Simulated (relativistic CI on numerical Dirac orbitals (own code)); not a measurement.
## One change at a time: Cf59+

Base calculation: Dirac-Coulomb-Breit CI, separate exchange-only KLI orbitals for each configuration, model QED, unscaled Slater integrals.

Configurations in the expansion (outside the closed core [Ar] 3d10): 4s2 4p6 4d3, 4s2 4p6 4d2 4f, 4s2 4p5 4d4, 4s2 4p5 4d3 4f, 4s 4p6 4d4, 4s 4p6 4d3 4f, 4s2 4p6 4d 4f 5s, 4s2 4p6 4d2 5s, 4s2 4p6 4d2 5p, 4s2 4p5 4d3 5s, 4p6 4d4 4f, 4s2 4p6 4d2 5f, 4s 4p6 4d2 4f 5s, 4s2 4p6 4d 5s 5p, 4s2 4p6 4d2 6s, 4s2 4p6 4d2 6p, 4s2 4p6 4d2 6f, 4s2 4p6 4d2 7p, 4s2 4p6 4d 4f2, 4s2 4p6 4f3, 4s2 4p5 4d 4f3, 4s 4p6 4d 4f3, 4s2 4p6 4f2 5s, 4p6 4d5, 4p5 4d6, 4p5 4d5 4f, 4s2 4p6 4d 5s2, 4s2 4p6 4f 5s2, 4s2 4p5 4d 4f 5s2, 4s 4p6 4d 4f 5s2. Double excitations out of closed p, d and f shells are left out; levels of such configurations are missing from the list, as are those of other unlisted configurations, and high levels can miss mixing partners. These lack a partner that the ground configuration has and come out too high: 4s2 4p6 4d2 5p, 4s2 4p5 4d3 5s, 4s2 4p6 4d2 5f, 4s2 4p6 4d2 6s, 4s2 4p6 4d2 6p.

Variants: (1) one mean potential for all configurations. Shifts of the energy above 4s2 4p6 4d3 2D_3/2, in eV, for the lowest level and the first level of each name with at least 55 % of one term (blank where a level changes its place among those of its configuration and J or its character, or is not in the variant):

```json
{"Level": "4s2 4p6 4d3 2D_3/2", "Base": "0.000", "Δ(1)": "0.000"}
{"Level": "4s2 4p6 4d3 4F_5/2", "Base": "75.894", "Δ(1)": "+0.005"}
{"Level": "4s2 4p6 4d3 4P_1/2", "Base": "82.663", "Δ(1)": "+0.004"}
{"Level": "4s2 4p6 4d3 4F_7/2", "Base": "157.150", "Δ(1)": "+0.009"}
{"Level": "4s2 4p6 4d3 2P_1/2", "Base": "165.047", "Δ(1)": "+0.008"}
{"Level": "4s2 4p6 4d3 2H_11/2", "Base": "166.087", "Δ(1)": "+0.007"}
{"Level": "4s2 4p6 4d3 2F_7/2", "Base": "171.211", "Δ(1)": "+0.006"}
{"Level": "4s2 4p6 4d2 4f 4I°_9/2", "Base": "374.821", "Δ(1)": "-0.275"}
```

At this charge energies of transitions that change n are usually good to better than 1 %, and those within a shell (Δn = 0) to a few per cent.

Ionisation energy from the two ground configurations alone: base 3827.47 eV. The NIST ASD value (theoretical) is 3828 eV.

LS names give the leading component of a level, which can be under half, so a name can repeat, a term be missing and a line seem to break the LS rules.

Timing: of two timed runs behind this, the shorter needed 17 s of wall time and the longer 18 s, on one thread of Intel Xeon Platinum 8259CL (Skylake/Cascade Lake). The hosts were shared, so the times are rough.
